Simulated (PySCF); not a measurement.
Cartesian coordinates in Å; atom numbers follow the order of the lines, from 1:
```xyz
8

In    0.097   -1.057   -1.339
H     1.000   -0.330   -2.594
H    -0.751   -2.492   -0.962
F    -1.076    0.535   -0.506
In   -0.065    1.035    1.317
H    -0.971    0.283    2.556
H     0.781    2.479    0.973
F     1.123   -0.539    0.473
```

Geometry: PBE0-D3(BJ)/def2-SVP; GIAO absolute shieldings from PySCF 2.14.0 with density-fitted response routines, gas phase, scalar relativity only through the core potential, averaged over equivalent atoms.

At PBE0/pcSseg-1 (def2-TZVP on In) (154 basis functions, 44 s wall time on 1 thread of an AMD EPYC, shared host):
| atoms | σ (ppm) |
| --- | --- |
| H2/H3/H6/H7 | 25.66 |
| F4/F8 | 368.2 |

Problem. Estimate the result of repeating the calculation with wB97X-D/pcSseg-1 (def2-TZVP on In).

Solution. 
```tsv
atoms	σ at wB97X-D/pcSseg-1 (def2-TZVP on In)	change
H2/H3/H6/H7	25.85	+0.19
F4/F8	374.6	+6.4
```

The largest change is at F4/F8 (fluorine bonded to 2 In). Cost: 154 basis functions, 40 s wall time on 1 thread of an AMD EPYC, shared host.

In is described by an effective core potential, so it has no shielding of its own here; spin–orbit effects on the atoms bonded to it, which can be large, are absent, and the values of these neighbours are rough.
